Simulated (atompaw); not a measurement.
# How hard is this americium (Am) PAW (atompaw) potential?

atompaw 4.2.0.5 input, output lines left out:

```
Am 95
GGA-PBE scalarrelativistic loggrid 2001 logderivrange -6 5 276
7 7 6 5 0 0
7 0 1.5
7 1 0
6 2 1
5 3 6
0 0 0
c
c
c
c
c
v
v
c
c
c
c
v
v
c
c
c
v
c
c
2
3.00 2.20 2.65 2.75
n
n
y
0.2
n
custom polynom2 7 10 vanderbiltortho sinc
bessel
1.75
3.00
2.95
2.45
3.00
3.00
```

The pseudo-atom Hamiltonian at the reference potential is diagonalised in spherical Bessel functions j_l(qr) that vanish at 20 bohr, with q² up to the cutoff. All-electron valence levels (Ry): 6s -4.1940, 7s -0.5151, 6p -2.0849, 7p -0.2340, 6d -0.3574.

Q: How do the lowest levels (Ry) of each channel move with the cutoff, and are there ghosts?

A:

```
cutoff (Ry)     s #1     s #2     p #1     p #2     p #3     d #1    f #1    f #2  Σ f·Δε (mRy)
          8  -4.1799  -0.5148  -2.0701  -0.2301  -0.0341  -0.3463  0.0156  0.1104         128.7
         10  -4.1922  -0.5149  -2.0789  -0.2308  -0.0343  -0.3523  0.0156  0.1103          45.7
         12  -4.1935  -0.5149  -2.0802  -0.2322  -0.0347  -0.3554  0.0156  0.1103          32.0
         18  -4.1938  -0.5151  -2.0834  -0.2335  -0.0351  -0.3563  0.0156  0.1103          11.1
         21  -4.1938  -0.5151  -2.0840  -0.2335  -0.0351  -0.3569  0.0156  0.1103           6.7
         25  -4.1938  -0.5151  -2.0841  -0.2337  -0.0352  -0.3570  0.0156  0.1103           5.6
         30  -4.1939  -0.5151  -2.0846  -0.2339  -0.0352  -0.3571  0.0156  0.1103           2.5
         35  -4.1940  -0.5151  -2.0847  -0.2339  -0.0352  -0.3573  0.0156  0.1103           1.7
         45  -4.1940  -0.5151  -2.0849  -0.2339  -0.0352  -0.3573  0.0156  0.1103           0.7
         50  -4.1940  -0.5151  -2.0849  -0.2339  -0.0352  -0.3573  0.0156  0.1103           0.5
         55  -4.1940  -0.5151  -2.0849  -0.2339  -0.0352  -0.3573  0.0156  0.1103           0.5
        400  -4.1940  -0.5151  -2.0850  -0.2339  -0.0353  -0.3574  0.0156  0.1103           0.0
```

Result: no extra level below or beside the all-electron valence levels (s, p, d, f tested); 10 mRy is reached at 21 Ry and 1 mRy at 45 Ry.

Time and hardware: the atompaw run behind this took 26 s of wall time on one thread (processor not recorded).
